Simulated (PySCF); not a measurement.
## Static response to an electric field

Compound: cis-Si(SMe2)2Cl4, C4H12Cl4S2Si.
Geometry (PBE0-D3(BJ)/def2-SVP, Å), atoms numbered from 1 in this order:
```
atom  x, y, z in Å
Si1   -0.845    0.032   -0.840
S2    -0.634   -0.056    1.719
C3    -1.696   -1.416    2.236
C4    -1.625    1.318    2.330
H5    -2.647   -1.366    1.689
H6    -1.854   -1.341    3.321
H7    -1.177   -2.349    1.992
H8    -2.579    1.352    1.786
H9    -1.784    1.181    3.409
H10   -1.061    2.239    2.145
Cl11  -0.656    0.086   -2.950
S12    1.712    0.006   -0.629
C13    2.288    1.391   -1.627
C14    2.269   -1.344   -1.683
H15    1.747    1.403   -2.583
H16    3.371    1.283   -1.781
H17    2.074    2.310   -1.070
H18    1.742   -1.297   -2.646
H19    3.357   -1.258   -1.816
H20    2.022   -2.281   -1.173
Cl21  -2.957    0.051   -0.651
Cl22  -0.584    2.152   -0.542
Cl23  -0.626   -2.108   -0.658
```

Level: wB97X-D/def2-SVPD (PySCF), static field, nuclei fixed, core orbitals frozen in the response. The polarisability tensor in these axes (au):

```
x   175.79   0.52 -17.95
y     0.52 168.05  -0.06
z   -17.95  -0.06 175.79
```

Task: What are the eigenvalues, a third of the trace, and Δα (Δα² = ½Σ(αi − αj)² over the three pairs)?

Result: Principal values 157.83, 168.06 and 193.75 au; mean 173.21 au = 25.67 Å³ = 28.56 × 10⁻⁴⁰ C²·m²/J; Δα = 32.05 au (19 % of the mean).

Task: What is the dipole moment, and where does it point?

Result: (3.79, -0.13, 3.80) D, 5.37 D in size, pointing from the negative to the positive side. Measured along this direction, the outermost atoms are Cl11 and Cl21 at the negative end and H19, H9, H16 and H6 at the positive end.

Task: What molar refraction does this α imply?

Result: Lorentz–Lorenz: R = (4π/3)N_A α = 2.5225 cm³/(mol·Å³) × 25.67 Å³ = 64.7 cm³/mol, in the limit of long wavelengths.

Task: Refractivity n − 1 of an ideal gas of it at 273.15 K and 1 atm, from the electronic α?

Result: N = p/kT = 2.6868 × 10¹⁹ cm⁻³, so n − 1 = 2π × N × 25.67 × 10⁻²⁴ cm³ = 4333 × 10⁻⁶ at long wavelengths, for an ideal gas.

Task: How large is μ²/3kT at 350 K beside α?

Result: In Gaussian units μ²/3kT = 198.84 Å³ against 25.67 Å³, a ratio of 7.75; the Debye molar polarisation (4π/3)N_A(α + μ²/3kT) is 566.3 cm³/mol, leaving out the vibrational part.

Task: Traceless (Buckingham) quadrupole moment about the centre of nuclear charge: eigenvalues?

Result: -16.88, -7.51, 24.38 D·Å. The values depend on the origin, since the dipole doesn't vanish. The electronic extent ⟨r²⟩ about the same centre is 3646 bohr², a root-mean-square distance of 2.61 Å for the 150 electrons.

Task: Find the Langevin capture rate constant for H3O+ (19.018 u) meeting this molecule (291.890 u), k = 2.342 × 10⁻⁹ cm³/s × √(α in Å³ / reduced mass in u).

Result: The reduced mass is 17.86 u, so k = 2.81 × 10⁻⁹ cm³/s. The formula leaves out the permanent dipole, which adds to the capture rate.

Geometry: PBE0-D3(BJ)/def2-SVP; no solvent, vibrations or thermal averaging.

Time and hardware: the TDDFT wB97X-D/def2-SVPD run behind this (23 atoms in its input) took 76 s on 2 threads of AMD EPYC 9R45, with a peak memory of 2.5 GiB. The host was shared with other jobs, which can slow a run.
